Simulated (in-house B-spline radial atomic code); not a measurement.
Lr²⁺. Computed with a B-spline radial atomic code. Model: all-electron spherical atom, spin shells full or empty, radial basis limit, no spin-orbit coupling, Breit or QED, empty-state partial waves extrapolated as (l+1/2)^-4, RPA, G0W0 and static COHSEX of the highest shell as one setting changes (uncorrelated shells keep exact exchange).

In a row where one electron alone is correlated, RPA and GW hold only self-correlation.

Without the two-electron picture change, core correlation of heavy ions comes too large.

Given: element Lr; charge 2; filled core Rn; hamiltonian one-electron scalar X2C; mean-field start PBE; highest l of empty states 9; nuclear rms radius 5.9465 fm; highest mean-field shell 7s up.

Shell: 5f 7 7, 7s 1 0 (electrons up and down).

```
lowest nl shells left uncorrelated  RPA correlation energy (hartree)  G0W0 level (eV)  G0W0 minus most complete (meV)  COHSEX level (eV)
                                 0                           -9.9144          -22.261                               0            -23.946
                                 1                           -9.5556           -22.26                             0.1            -23.946
                                 2                           -9.3146          -22.261                            -0.2            -23.946
                                 3                           -8.6331           -22.26                             0.2            -23.945
                                 4                           -8.4237          -22.262                              -1            -23.948
                                 5                           -7.7663          -22.261                            -0.5            -23.948
                                 6                           -6.6521          -22.258                             2.2            -23.943
                                 7                           -6.4604          -22.263                            -2.2            -23.954
                                 8                                 ?                ?                               ?                  ?
                                 9                           -4.8442          -22.255                             5.6            -23.944
                                10                           -3.3593          -22.229                            31.5            -23.906
                                11                           -3.2071          -22.238                            22.1            -23.928
                                12                            -2.713          -22.239                            21.2             -23.94
                                13                                 ?                ?                               ?                  ?
                                14                            -1.623          -22.245                            15.6            -23.965
                                15                          -0.96902          -21.968                           292.7            -23.662
                                16                         -0.018503          -21.324                           936.2            -22.541
```

Problem. What follows for lowest nl shells left uncorrelated = 13?

Solution. RPA correlation energy -1.8079 hartree; G0W0 level -22.214 eV; G0W0 minus most complete 46.1 meV; COHSEX level -23.895 eV.

Problem. What follows for lowest nl shells left uncorrelated = 8?

Solution. RPA correlation energy -5.8755 hartree; G0W0 level -22.262 eV; G0W0 minus most complete -1.8 meV; COHSEX level -23.956 eV.

Cost: 17 timed runs behind this took 1.3 to 19 s of wall time each (median 9.7 s), on one thread of Intel Xeon Platinum 8488C (Sapphire Rapids). The hosts were shared with other jobs, which can slow a run.
